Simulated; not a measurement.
Reaction (formal exchange of groups at the Se–B bond): `CB(Cl)[SeH]` + `C1[SiH2][SiH2]1` → `[SeH][SiH]1C[SiH2]1` + `CBCl`

Program: an electronic-structure code. Geometries: PBE0-D4/def2-TZVP. ΔE: electronic, gas phase. CBS: MP2 limit from def2 TZ/QZ plus the TZ coupled-cluster correction, frozen cores. DFT in def2-TZVPP. For Se outer-core shells are correlated without core-valence functions, which leaves a few kJ/mol of doubt a bond. Scalar relativity is left out up to krypton. Each species was taken in one conformer, which may not be the lowest.

(1) Is it downhill or uphill in electronic energy at CCSD(T)/CBS, and by how much? (Estimate.)

(2) What do these levels give: ωB97X-V, ωB97M-V, PBE0, CCSD(T)/def2-TZVPP, MP2/CBS(def2), CCSD/CBS(def2)? (Best estimate.)

Largest T1 diagnostic among the species: 0.013.

## Answers

(1) The calculation gave: Uphill: ΔE = +0.08 eV.

(2) Computed: ωB97X-V 0.07, ωB97M-V 0.06, PBE0 0.08, CCSD(T)/def2-TZVPP 0.11, MP2/CBS(def2) 0.08, CCSD/CBS(def2) 0.06 eV.

In def2-TZVPP, CCSD(T) changes the Hartree–Fock value by +0.13 eV (the triples alone add +0.02 eV) and MP2 changes it by +0.12 eV.

Wall times of runs on species here (7 to 10 atoms): PBE0-D4/def2-TZVPP single point (4 runs), 1.9 to 4.2 s each; PBE0-D4/def2-TZVP vibrational analysis (3 runs), 52 to 99 s each. They ran on 2 to 4 threads of AMD EPYC 7B13 or Arm Neoverse V1 (where recorded). Some hosts were shared, and the program was a development build.
